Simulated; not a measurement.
Au, configuration [Xe] 4f14 5d9.5 6s1.5 (fractional occupations, a model configuration). All-electron calculation, Dirac Kohn-Sham, exchange-only LDA, spin-unpolarised, spherical densities, finite nucleus; open shells fill j = l - 1/2 first; Fermi nuclear charge, rms radius 5.4371 fm. Program: a radial shooting solver on a logarithmic mesh with Libxc functionals.

Normalised radial functions P(r) = r R(r) (large component), r in bohr:

| r | 4f5/2 | 4f7/2 | 5d5/2 |
|---|---|---|---|
| 0.0007405 | 0.0000 | 0.0000 | 0.0000 |
| 0.001168 | 0.0000 | 0.0000 | 0.0000 |
| 0.001843 | 0.0000 | 0.0000 | 0.0000 |
| 0.002932 | 0.0000 | 0.0000 | 0.0001 |
| 0.004625 | 0.0000 | 0.0000 | 0.0004 |
| 0.007298 | 0.0001 | 0.0000 | 0.0013 |
| 0.01151 | 0.0003 | 0.0002 | 0.0046 |
| 0.01817 | 0.0013 | 0.0011 | 0.0148 |
| 0.02889 | 0.0064 | 0.0056 | 0.0442 |
| 0.04558 | 0.0279 | 0.0257 | 0.1110 |
| 0.07192 | 0.1072 | 0.1011 | 0.2177 |
| 0.1135 | 0.3375 | 0.3240 | 0.2722 |
| 0.179 | 0.8056 | 0.7843 | 0.0723 |
| 0.2847 | 1.3391 | 1.3201 | -0.3322 |
| 0.4492 | 1.3981 | 1.3959 | -0.2958 |
| 0.7088 | 0.8832 | 0.8957 | 0.3627 |
| 1.118 | 0.3121 | 0.3235 | 0.8389 |
| 1.764 | 0.0535 | 0.0573 | 0.6977 |
| 2.784 | 0.0035 | 0.0040 | 0.3401 |
| 4.427 | 0.0001 | 0.0001 | 0.0994 |
| 6.985 | 0.0000 | 0.0000 | 0.0152 |

4f5/2: eigenvalue -83.311 eV, 0 radial nodes, <r> = 0.495 bohr, 90 % of the charge inside 0.796 bohr. 4f7/2: eigenvalue -79.499 eV, 0 radial nodes, <r> = 0.502 bohr, 90 % of the charge inside 0.808 bohr. 5d5/2: eigenvalue -6.224 eV, 2 radial nodes at r = 0.195, 0.567 bohr, <r> = 1.64 bohr, 90 % of the charge inside 2.61 bohr.

Timing: the run behind this took 0.19 s of wall time on one thread (processor not recorded).
